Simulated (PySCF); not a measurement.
These are PySCF 2.14.0 with TPSSh-D3(BJ)/def2-TZVP // r2SCAN-D4/def2-SVP values and carry that method's errors. Gas-phase values, no solvent. One relaxed conformer stands for a flexible species; it need not be the lowest. 

Reference species: [W(CH3)6] (neutral, multiplicity 1).

```yaml
mean_distance_from_the_central_atom_to_its_bonded_neighbours: 2.162 Å
HOMO–LUMO gap: 3.87 eV
charge on the central atom (Mulliken): 0.83 e
```

Changed species: [W(NH2)5(CH3)] (1 of 6 NH2 replaced by CH3; the reference has 6 of 6 NH2 replaced by CH3).

Task: Give the shifts of the mean distance from the central atom to its bonded neighbours, HOMO–LUMO gap and charge on the central atom (Mulliken).

Result: the mean distance from the central atom to its bonded neighbours drops by 0.126 Å, to 2.036 Å; the HOMO–LUMO gap decreases by 0.06 eV, to 3.81 eV; the charge on the central atom (Mulliken) rises by 0.55 e, to 1.38 e.
